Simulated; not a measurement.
The californium ion Cf2+, configuration [Rn] 5f10.

All-electron calculation, scalar-relativistic Kohn-Sham, PBEsol, spin-unpolarised, spherical densities, finite nucleus; Fermi nuclear charge, rms radius 5.84 fm (estimated from 0.836 A^(1/3) + 0.57 fm). Program: a radial shooting solver on a logarithmic mesh with Libxc functionals.

Energy parts (eV):
| part | energy |
|---|---|
| total | -895378.94 |
| kinetic | 1082173.11 |
| electron-nucleus | -2292410.71 |
| Hartree | 329061.21 |
| exchange-correlation | -14202.55 |

Orbitals (lengths in bohr, moments of r in powers of bohr; <r^-3> diverges for s and p1/2):
orbital	occ.	eigenvalue (eV)	<r^4>	<r^2>	<r^-3>
1s	2	-135458.0	1.390e-07	0.0002181	-
2s	2	-25974.06	0.00001842	0.003229	-
2p	6	-21079.20	0.00001795	0.002992	62430
3s	2	-6699.082	0.0006477	0.02070	-
3p	6	-5359.848	0.0008126	0.02279	15520
3d	10	-4306.444	0.0006332	0.01909	1622
4s	2	-1777.632	0.01267	0.09424	-
4p	6	-1341.161	0.01819	0.1119	4221
4d	10	-940.2231	0.02242	0.1212	407.1
4f	14	-529.4732	0.02336	0.1159	93.37
5s	2	-415.5530	0.2104	0.3882	-
5p	6	-276.3739	0.3548	0.4993	1073
5d	10	-140.6549	0.6954	0.6793	86.23
5f	10	-18.3643	6.755	1.727	9.683
6s	2	-70.5407	5.197	1.897	-
6p	6	-38.5182	13.99	3.045	159.6
6d	0	-13.0597	114.6	8.227	5.348
7s	0	-15.1980	212.5	12.12	-

The highest occupied level is 5f at -18.364 eV. For comparison, the ionisation energy in NIST's Atomic Spectra Database is 22.4 eV (semi-empirical). In exact Kohn-Sham theory the highest level is minus the ionisation energy, but local and semilocal functionals leave it too shallow, through self-interaction and a potential that decays too fast; potentials with the right tail come closer.

Beside tabulated values, note that spin-unpolarised runs miss the spin-polarisation part of the exchange energy of open shells, and scalar-relativistic runs lack spin-orbit coupling.

Time and hardware: the calculation behind this took 0.21 s of wall time on one thread (processor not recorded).
